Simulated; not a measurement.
C4H5F3O (`C=CCOC(F)(F)F`) at its PBE0-D4/def2-TZVP geometry, where that method's forces vanish. Charge 0, multiplicity 1.

```tsv
atom	x (Å)	y (Å)	z (Å)
C1	-0.339	0.642	-1.961
C2	-0.888	0.276	-0.813
C3	-0.405	0.757	0.511
O4	-0.222	-0.296	1.472
C5	0.828	-1.106	1.307
F6	1.978	-0.437	1.134
F7	0.944	-1.854	2.395
F8	0.702	-1.926	0.256
H9	0.534	1.286	-1.989
H10	-0.740	0.315	-2.912
H11	-1.755	-0.380	-0.797
H12	0.518	1.332	0.411
H13	-1.156	1.392	0.985
```

Question: For each bond, give half the difference of the two atoms' forces along it (eV/Å; positive pushes the atoms apart) under PBE-D4, r2SCAN-D4, B3LYP-D4, ωB97M-V in def2-TZVPP. (Estimate.)

Answer: the program gave:
```tsv
bond	length (Å)	PBE-D4	r2SCAN-D4	B3LYP-D4	ωB97M-V
C1–C2	1.324	0.36	0.18	0.08	-0.03
C1–H9	1.086	0.03	-0.06	-0.07	-0.05
C1–H10	1.083	0.00	-0.07	-0.08	-0.05
C2–C3	1.490	-0.18	-0.05	0.09	0.21
C2–H11	1.087	0.05	-0.06	-0.11	-0.11
C3–O4	1.438	0.21	0.29	0.25	0.12
C3–H12	1.092	0.11	-0.07	-0.12	-0.14
C3–H13	1.092	0.11	-0.05	-0.16	-0.15
O4–C5	1.336	0.20	0.02	-0.02	0.05
C5–F6	1.341	0.56	0.23	0.29	0.12
C5–F7	1.325	0.56	0.22	0.22	0.12
C5–F8	1.339	0.57	0.24	0.29	0.13
```

B3LYP here is the variant with VWN-RPA as its local correlation; programs differ in this.

Wall-clock times of runs on this molecule (13 atoms): B3LYP-D4/def2-TZVPP single point, 3.4 s; PBE-D4/def2-TZVPP single point, 3.9 s; r2SCAN-D4/def2-TZVPP single point, 4.5 s; PBE0-D4/def2-TZVP relaxation, 31 s. They ran on one NVIDIA H100 GPU, with 2 threads of AMD EPYC 7R13. The hosts and some GPUs were shared, and the program was a development build.
